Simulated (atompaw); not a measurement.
**Pseudopotential generation for cerium (Ce): PAW (atompaw), PBE, scalar-relativistic.**

Ce, PAW, made with atompaw 4.2.0.5 (PBE, scalar-relativistic). Core [Xe], reference 4f1 5d1 6s2 6p0. Waves: 6s (bound): rc 3.00 bohr; 6s channel at 0.8 Ry: rc 3.00 bohr; 6p (bound, empty): rc 3.00 bohr; 6p channel at 0.45 Ry: rc 3.00 bohr; 5d (bound): rc 3.00 bohr; 5d channel at 1.9 Ry: rc 2.75 bohr; 4f (bound): rc 1.65 bohr; 4f channel at 2.7 Ry: rc 1.65 bohr. Local part: vpsmatchnc scheme with l = 4 at -0.5 Ry, radius 2.05 bohr. Core correction: smooth core density matched at 1.70 bohr. Augmentation charge: sinc compensation charge, radius 2.80 bohr; PAW radius 3.00 bohr; waves and projectors: custom rrkj vanderbiltortho.

All-electron outer shells of the reference configuration (PBE, scalar-relativistic, ld1.x):

| shell | level (eV) | outermost node (bohr) | outermost maximum (bohr) |
| --- | --- | --- | --- |
| 5s | -40.59 | 0.75 | 1.37 |
| 5p | -23.22 | 0.81 | 1.55 |
| 4f | -5.38 | – | 0.71 |
| 6s | -3.74 | 1.82 | 3.72 |
| 5d | -3.06 | 0.92 | 2.15 |
| 6p | -1.35 | 2.16 | 4.90 |

Is a potential produced?

No. atompaw 4.2.0.5 stopped with "atompaw: The overlap operator has at least one negative eigenvalue!": the overlap operator built from these waves and projectors is not positive definite.

The atompaw run behind this lasted 18 s of wall time on one thread (processor not recorded).
